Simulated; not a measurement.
U LXXV, 18 electrons, occupied as [Ar] (the NIST ground configuration). All-electron calculation, scalar-relativistic Kohn-Sham, PBE, spin-unpolarised, spherical densities, finite nucleus; Fermi nuclear charge, rms radius 5.8571 fm. Program: a radial shooting solver on a logarithmic mesh with Libxc functionals.

Unscreened Slater integrals over Kohn-Sham orbitals (eV).

integral,value
"F0(3p,3p)",173.22
"F2(3p,3p)",86.076
"F0(3p,3s)",173.77
"G1(3p,3s)",112.98
"F0(3p,2p)",229.64
"F2(3p,2p)",59.501
"G0(3p,2p)",24.158
"G2(3p,2p)",26.724
"F0(3p,2s)",225.26
"G1(3p,2s)",19.236
"F0(3s,3s)",174.77
"F0(3s,2p)",227.95
"G1(3s,2p)",24.345
"F0(3s,2s)",225.40
"G0(3s,2s)",19.858
"F0(2p,2p)",469.26
"F2(2p,2p)",220.50
"F0(2p,2s)",446.75
"G1(2p,2s)",260.20
"F0(2s,2s)",433.61

Time and hardware: the calculation behind this needed 0.05 s (wall time) on one thread (processor not recorded).
